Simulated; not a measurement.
CH$_{2}$BF$_{2}$N (`FB1NC1F`) from Hartree–Fock to CCSD(T)

| atom | x (Å) | y (Å) | z (Å) |
| --- | --- | --- | --- |
| F1 | -2.078 | -0.107 | -0.934 |
| B2 | -0.886 | -0.089 | -0.392 |
| N3 | 0.355 | -0.630 | -0.444 |
| C4 | 0.213 | 0.391 | 0.568 |
| F5 | 0.907 | 1.557 | 0.323 |
| H6 | 1.110 | -1.231 | -0.727 |
| H7 | 0.381 | 0.110 | 1.606 |

The species carries charge 0 and has multiplicity 1. The geometry is a stationary point of PBE0-D4/def2-TZVP. Frozen core, restricted reference. CBS rows extrapolate triple and quadruple zeta; past MP2 they add the triple-zeta difference.

```csv
basis,HF (Eh),MP2 corr.,CCSD corr.,(T),CCSD(T) total
def2-SVP,-316.82162,-0.74065,-0.76258,-0.01936,-317.60356
def2-TZVPP,-317.20633,-0.95143,-0.96352,-0.03535,-318.20520
def2-QZVPP,-317.22059,-1.03149,–,–,–
CBS(def2),-317.22255,-1.09080,-1.10289,as TZ,-318.36079
```

Wall times of runs on this molecule (7 atoms): PBE0-D4/def2-SVP single point, 1 s; PBE0-D4/def2-TZVP vibrational analysis, 89 s. They ran on 2 threads of Arm Neoverse V1. The hosts were shared, so the times are rough. The program was a development build.
